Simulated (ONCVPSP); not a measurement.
# Cutoff test, Pu (Z = 94), ONCV

```
Element                 : plutonium (Pu)
Generator               : ONCVPSP 4.0.1
Type                    : optimised norm-conserving Vanderbilt (ONCV)
Functional              : PBE
Relativity              : scalar-relativistic
Frozen core             : [Xe] 4f14 5d10
Valence charge          : 16
Reference configuration : 5f6 6s2 6p6 7s2
Partial waves           : 6s+7s: rc 2.55 bohr, ncon 4, nbas 7, qcut 4.8 1/bohr, 3 projectors, debl 0.5 Ha; 6p: rc 2.55 bohr, ncon 3, nbas 8, qcut 6.6 1/bohr, 2 projectors, debl 1 Ha; d scattering state at 0.39 Ha: rc 2.55 bohr, ncon 4, nbas 8, qcut 3.8 1/bohr, 1 projector; 5f: rc 1.65 bohr, ncon 4, nbas 8, qcut 8.8 1/bohr, local
Local potential         : the f channel
Core correction         : Teter function fitted to the true core (icmod 2), fcfact 0.2
```

In the d channel the program set the typed energies aside and used 0.050 Ha.

For each optimised wave give the share of its norm inside rc, the residual kinetic energy above qcut (Ha) and the cutoffs (Ha) for errors of 10, 1, 0.1 and 0.01 mHa per electron.

```json
{"wave": "6s", "norm inside rc": "0.982", "residual KE": "2.5e-06", "10 mHa": "3.1", "1 mHa": "7.4", "0.1 mHa": "9.2", "0.01 mHa": "10.9"}
{"wave": "7s", "norm inside rc": "0.107", "residual KE": "9.6e-06", "10 mHa": "2.5", "1 mHa": "7.3", "0.1 mHa": "9.6", "0.01 mHa": "11.9"}
{"wave": "s projector 3", "norm inside rc": "0.129", "residual KE": "2.2e-05", "10 mHa": "3.1", "1 mHa": "8.3", "0.1 mHa": "10.4", "0.01 mHa": "12.4"}
{"wave": "6p", "norm inside rc": "0.895", "residual KE": "8.0e-09", "10 mHa": "7.1", "1 mHa": "11.6", "0.1 mHa": "14.5", "0.01 mHa": "16.7"}
{"wave": "p projector 2", "norm inside rc": "0.112", "residual KE": "5.3e-09", "10 mHa": "3.9", "1 mHa": "10.7", "0.1 mHa": "14.0", "0.01 mHa": "16.4"}
{"wave": "d projector 1", "norm inside rc": "0.056", "residual KE": "1.9e-06", "10 mHa": "2.3", "1 mHa": "3.9", "0.1 mHa": "5.2", "0.01 mHa": "6.5"}
{"wave": "5f", "norm inside rc": "0.714", "residual KE": "2.6e-04", "10 mHa": "30.7", "1 mHa": "35.7", "0.1 mHa": "62.2", "0.01 mHa": "103.2"}
```

The occupied waves need 36 Ha and 62 Ha for 1 and 0.1 mHa. Note: ghosts flagged at negative energy: s at -21.8 eV; GHOST(+) flagged for d at 28.3 eV, p at 31.0 eV. A true bound ghost makes a file unfit for plane-wave use. 1 of 4 tests not solved or not reliable.

The ONCVPSP run behind this needed 6.5 s on one thread (processor not recorded). Launch command: `oncvpsp.x < Pu.dat > Pu.out`.
